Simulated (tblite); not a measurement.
Parent: `[CH3:1][CH2:2][CH2:3][SiH2:4][SiH2:5][SiH2:6][F:7]` with C1–C2–C3–Si4 -60°, C2–C3–Si4–Si5 -47°, C3–Si4–Si5–Si6 -38°, Si4–Si5–Si6–F7 65°, C3H13FSi3.

Computed geometry: GFN2-xTB, gas phase. One conformer each, not checked by frequencies here.

```json
{"coordinate of the parent": "C1–C2", "value": "1.522 Å"}
{"coordinate of the parent": "C2–C3", "value": "1.527 Å"}
{"coordinate of the parent": "C3–Si4", "value": "1.908 Å"}
{"coordinate of the parent": "Si4–Si5", "value": "2.325 Å"}
{"coordinate of the parent": "Si5–Si6", "value": "2.311 Å"}
{"coordinate of the parent": "Si6–F7", "value": "1.620 Å"}
{"coordinate of the parent": "C1–C2–C3", "value": "112.8°"}
{"coordinate of the parent": "C2–C3–Si4", "value": "115.2°"}
{"coordinate of the parent": "C3–Si4–Si5", "value": "112.0°"}
{"coordinate of the parent": "Si4–Si5–Si6", "value": "118.8°"}
{"coordinate of the parent": "Si5–Si6–F7", "value": "107.4°"}
```

**Question.** How does the shared frame change in `[CH3:1][C@H:2]([NH2:3])[CH2:4][SiH2:5][SiH2:6][SiH2:7][F:8]` with C1–C2–N3–H 60° and -58°, C1–C2–C4–Si5 -178°, C2–C4–Si5–Si6 -35°, C4–Si5–Si6–Si7 -63°, Si5–Si6–Si7–F8 15°, C3H14FNSi3? Atoms pair as C1 = C1, C2 = C2, C3 = C4, Si4 = Si5, Si5 = Si6, Si6 = Si7, F7 = F8 (parent first).

**Answer.** 
| parent | relative | value in the relative | change |
| --- | --- | --- | --- |
| C1–C2 | C1–C2 | 1.532 Å | +0.010 |
| C2–C3 | C2–C4 | 1.524 Å | -0.003 |
| C3–Si4 | C4–Si5 | 1.909 Å | +0.001 |
| Si4–Si5 | Si5–Si6 | 2.314 Å | -0.011 |
| Si5–Si6 | Si6–Si7 | 2.303 Å | -0.008 |
| Si6–F7 | Si7–F8 | 1.627 Å | +0.007 |
| C1–C2–C3 | C1–C2–C4 | 111.8° | -1.0 |
| C2–C3–Si4 | C2–C4–Si5 | 110.7° | -4.5 |
| C3–Si4–Si5 | C4–Si5–Si6 | 109.9° | -2.1 |
| Si4–Si5–Si6 | Si5–Si6–Si7 | 119.4° | +0.6 |
| Si5–Si6–F7 | Si6–Si7–F8 | 108.3° | +0.9 |

Of the parent's bonds, C1–C2 and Si4–Si5 change most and about equally (-0.011 to +0.010 Å). Bonds of the relative outside the shared frame: C2–N3 1.460 Å. Point group C1 → C1.

**Question.** How does the shared frame change in `[CH3:1][C@@H:2]([OH:3])[CH2:4][SiH2:5][SiH2:6][SiH2:7][F:8]` with C1–C2–O3–H -52°, C1–C2–C4–Si5 -166°, C2–C4–Si5–Si6 62°, C4–Si5–Si6–Si7 11°, Si5–Si6–Si7–F8 135°, C3H13FOSi3? Atoms pair as C1 = C1, C2 = C2, C3 = C4, Si4 = Si5, Si5 = Si6, Si6 = Si7, F7 = F8 (parent first).

**Answer.** 
| parent | relative | value in the relative | change |
| --- | --- | --- | --- |
| C1–C2 | C1–C2 | 1.526 Å | +0.004 |
| C2–C3 | C2–C4 | 1.519 Å | -0.008 |
| C3–Si4 | C4–Si5 | 1.911 Å | +0.003 |
| Si4–Si5 | Si5–Si6 | 2.312 Å | -0.013 |
| Si5–Si6 | Si6–Si7 | 2.305 Å | -0.006 |
| Si6–F7 | Si7–F8 | 1.624 Å | +0.004 |
| C1–C2–C3 | C1–C2–C4 | 112.5° | -0.3 |
| C2–C3–Si4 | C2–C4–Si5 | 110.4° | -4.8 |
| C3–Si4–Si5 | C4–Si5–Si6 | 108.7° | -3.3 |
| Si4–Si5–Si6 | Si5–Si6–Si7 | 113.8° | -5.0 |
| Si5–Si6–F7 | Si6–Si7–F8 | 108.7° | +1.3 |

Of the parent's bonds, Si4–Si5 changes most (-0.013 Å). Bonds of the relative outside the shared frame: C2–O3 1.425 Å. Point group C1 → C1.

**Question.** How does the shared frame change in `[CH3:1][C@@H:2]([C:3]#[N:4])[CH2:5][SiH2:6][SiH2:7][SiH2:8][F:9]` with C1–C2–C5–Si6 173°, C2–C5–Si6–Si7 173°, C5–Si6–Si7–Si8 -170°, Si6–Si7–Si8–F9 -30°, C4H12FNSi3? Atoms pair as C1 = C1, C2 = C2, C3 = C5, Si4 = Si6, Si5 = Si7, Si6 = Si8, F7 = F9 (parent first).

**Answer.** 
| parent | relative | value in the relative | change |
| --- | --- | --- | --- |
| C1–C2 | C1–C2 | 1.534 Å | +0.012 |
| C2–C3 | C2–C5 | 1.534 Å | +0.007 |
| C3–Si4 | C5–Si6 | 1.914 Å | +0.006 |
| Si4–Si5 | Si6–Si7 | 2.325 Å | 0.000 |
| Si5–Si6 | Si7–Si8 | 2.304 Å | -0.007 |
| Si6–F7 | Si8–F9 | 1.619 Å | -0.001 |
| C1–C2–C3 | C1–C2–C5 | 111.9° | -0.9 |
| C2–C3–Si4 | C2–C5–Si6 | 114.2° | -1.0 |
| C3–Si4–Si5 | C5–Si6–Si7 | 109.0° | -3.0 |
| Si4–Si5–Si6 | Si6–Si7–Si8 | 115.9° | -2.9 |
| Si5–Si6–F7 | Si7–Si8–F9 | 105.4° | -2.0 |

Of the parent's bonds, C1–C2 changes most (+0.012 Å). Bonds of the relative outside the shared frame: C2–C3 1.444, C3≡N4 1.143 Å. Point group C1 → C1.

**Question.** How does the shared frame change in `[CH3:1][C@@H:2]([Cl:3])[CH2:4][SiH2:5][SiH2:6][SiH2:7][F:8]` with C1–C2–C4–Si5 -167°, C2–C4–Si5–Si6 80°, C4–Si5–Si6–Si7 18°, Si5–Si6–Si7–F8 28°, C3H12ClFSi3? Atoms pair as C1 = C1, C2 = C2, C3 = C4, Si4 = Si5, Si5 = Si6, Si6 = Si7, F7 = F8 (parent first).

**Answer.** 
| parent | relative | value in the relative | change |
| --- | --- | --- | --- |
| C1–C2 | C1–C2 | 1.518 Å | -0.004 |
| C2–C3 | C2–C4 | 1.514 Å | -0.013 |
| C3–Si4 | C4–Si5 | 1.915 Å | +0.007 |
| Si4–Si5 | Si5–Si6 | 2.323 Å | -0.002 |
| Si5–Si6 | Si6–Si7 | 2.312 Å | +0.001 |
| Si6–F7 | Si7–F8 | 1.625 Å | +0.005 |
| C1–C2–C3 | C1–C2–C4 | 113.3° | +0.5 |
| C2–C3–Si4 | C2–C4–Si5 | 113.5° | -1.7 |
| C3–Si4–Si5 | C4–Si5–Si6 | 110.2° | -1.8 |
| Si4–Si5–Si6 | Si5–Si6–Si7 | 116.0° | -2.8 |
| Si5–Si6–F7 | Si6–Si7–F8 | 106.0° | -1.4 |

Of the parent's bonds, C2–C3 changes most (-0.013 Å). Bonds of the relative outside the shared frame: C2–Cl3 1.801 Å. Point group C1 → C1.

**Question.** How does the shared frame change in `[CH3:1][CH:2]([CH3:3])[CH2:4][SiH2:5][SiH2:6][SiH2:7][F:8]` with C1–C2–C4–Si5 70°, C2–C4–Si5–Si6 179°, C4–Si5–Si6–Si7 53°, Si5–Si6–Si7–F8 -22°, C4H15FSi3? Atoms pair as C1 = C1, C2 = C2, C3 = C4, Si4 = Si5, Si5 = Si6, Si6 = Si7, F7 = F8 (parent first).

**Answer.** 
| parent | relative | value in the relative | change |
| --- | --- | --- | --- |
| C1–C2 | C1–C2 | 1.525 Å | +0.003 |
| C2–C3 | C2–C4 | 1.530 Å | +0.003 |
| C3–Si4 | C4–Si5 | 1.905 Å | -0.003 |
| Si4–Si5 | Si5–Si6 | 2.324 Å | -0.001 |
| Si5–Si6 | Si6–Si7 | 2.311 Å | 0.000 |
| Si6–F7 | Si7–F8 | 1.622 Å | +0.002 |
| C1–C2–C3 | C1–C2–C4 | 111.1° | -1.7 |
| C2–C3–Si4 | C2–C4–Si5 | 116.0° | +0.8 |
| C3–Si4–Si5 | C4–Si5–Si6 | 108.0° | -4.0 |
| Si4–Si5–Si6 | Si5–Si6–Si7 | 116.1° | -2.7 |
| Si5–Si6–F7 | Si6–Si7–F8 | 106.1° | -1.3 |

No shared bond changes by more than 0.004 Å. Bonds of the relative outside the shared frame: C2–C3 1.529 Å. Point group C1 → C1.

Timing: 6 timed runs behind this (GFN2-xTB geometry optimisation; inputs of 20 to 23 atoms) took 3 to 9.5 s of wall time each (median 6.2 s), on one thread of Arm Neoverse N1 or Intel Xeon at 2.5 GHz. The hosts were shared, so the times are rough.
